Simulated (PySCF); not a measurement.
PySCF was given this input:
```python
from pyscf import gto, scf, mp

mol = gto.M(
    atom='''
Cl   -0.00000000   -0.00000000   -0.46314092
O     0.00000000    0.00000000    0.98417445
''',
    basis='6-31g**',
    charge=1,
    spin=2,
    verbose=3,
)

mf = scf.UHF(mol)
mf.kernel()

pt = mp.MP2(mf, frozen=6)
pt.kernel()
print('E(MP2) = %.10f' % pt.e_tot)
```

**Question.** What does this run give for the SCF-reference <S^2>, SCF-reference HOMO energy, nuclear repulsion energy?

**Answer.** 
SCF-reference <S^2>: 2.038
SCF-reference HOMO energy: -23.30 eV
nuclear repulsion energy: 49.7252 Eh

These values belong to the state on which the SCF converged, which isn't shown to be the lowest.
